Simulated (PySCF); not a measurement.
Isomers of C5H10O2Si side by side.

PySCF, PBE0/def2-SVPD, density fitting, gas phase; each molecule at its own GFN2-xTB geometry, one conformer. Singlet excitations by full TDDFT with frozen cores and triplets by Tamm–Dancoff TDDFT. 

Torsions of the conformers computed, which needn't be the lowest (atom-mapped SMILES):
- `[CH2:1]=[CH:2][CH2:3][O:4][Si@H:5]([CH3:6])[CH:7]=[O:8]`: C1–C2–C3–O4 2°, C2–C3–O4–Si5 -175°, C3–O4–Si5–C6 71°, O4–Si5–C7–O8 16°
- `[CH3:1][Si@@H:2]([CH:3]=[O:4])[O:5][CH:6]1[CH2:7][CH2:8]1`: C1–Si2–C3–O4 123°, C1–Si2–O5–C6 -177°, Si2–O5–C6–C7 56°

The conformers of `C=CO[C@H]1CCO[SiH2]1`, `C=CO[C@@H]1CO[SiH2]C1` and `C=CO[Si@H]1CCOC1` aren't listed.

Reference: `C=CCO[Si@H](C)C=O`, with HOMO energy -6.84 eV, LUMO energy -1.55 eV, lowest singlet excitation 3.13 eV, lowest triplet excitation 2.40 eV and mean polarisability 91.8 au.

Changes against it:

```json
{"molecule": "C=CO[C@@H]1CO[SiH2]C1", "Δ electronic energy (kcal/mol)": "-7.4", "Δ HOMO energy (eV)": "-0.06", "Δ LUMO energy (eV)": "+1.94", "Δ lowest singlet excitation (eV)": "+3.23", "Δ lowest triplet excitation (eV)": "+2.06", "Δ mean polarisability (au)": "-3.0"}
{"molecule": "C=CO[Si@H]1CCOC1", "Δ electronic energy (kcal/mol)": "-9.5", "Δ HOMO energy (eV)": "-0.28", "Δ LUMO energy (eV)": "+1.87", "Δ lowest singlet excitation (eV)": "+3.31", "Δ lowest triplet excitation (eV)": "+2.00", "Δ mean polarisability (au)": "-2.1"}
```

Rows whose labels were lost:

| row | Δ electronic energy (kcal/mol) | Δ HOMO energy (eV) | Δ LUMO energy (eV) | Δ lowest singlet excitation (eV) | Δ lowest triplet excitation (eV) | Δ mean polarisability (au) |
| --- | --- | --- | --- | --- | --- | --- |
| P | -3.3 | +0.07 | +1.82 | +2.83 | +2.08 | -2.5 |
| Q | +0.3 | -0.02 | -0.02 | +0.02 | +0.03 | -3.8 |

Problem. Which row belongs to which of `C[Si@@H](C=O)OC1CC1` and `C=CO[C@H]1CCO[SiH2]1`?

Solution. P = `C=CO[C@H]1CCO[SiH2]1` and Q = `C[Si@@H](C=O)OC1CC1`. P and Q are told apart most clearly by the lowest singlet excitation (+2.83 against +0.02 eV).

Run times: 5 timed runs behind this (TDDFT PBE0/def2-SVPD; inputs of 18 atoms) took 1.8 to 2.1 min of wall time each (median 1.9 min), on one thread of Arm Neoverse N1. The hosts were shared with other jobs.
